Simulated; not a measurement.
Sm2+, 60 electrons, occupied as [Xe] 4f6. All-electron calculation, scalar-relativistic Kohn-Sham, LDA (Slater exchange, Perdew-Wang correlation), spin-unpolarised, spherical densities, finite nucleus; Fermi nuclear charge, rms radius 5.0819 fm. Program: a radial shooting solver on a logarithmic mesh with Libxc functionals.

X-ray form factor f0, the Fourier transform of the density (f0(0) = 60):

sin(theta)/lambda (1/angstrom),f0 (electrons)
0.05,59.264
0.1,57.212
0.15,54.245
0.2,50.831
0.25,47.365
0.3,44.093
0.4,38.470
0.5,33.955
0.6,30.202
0.8,24.296
1,20.209
1.25,16.972
1.5,14.745
2,11.019

Timing: the calculation behind this took 0.16 s of wall time on one thread (processor not recorded).
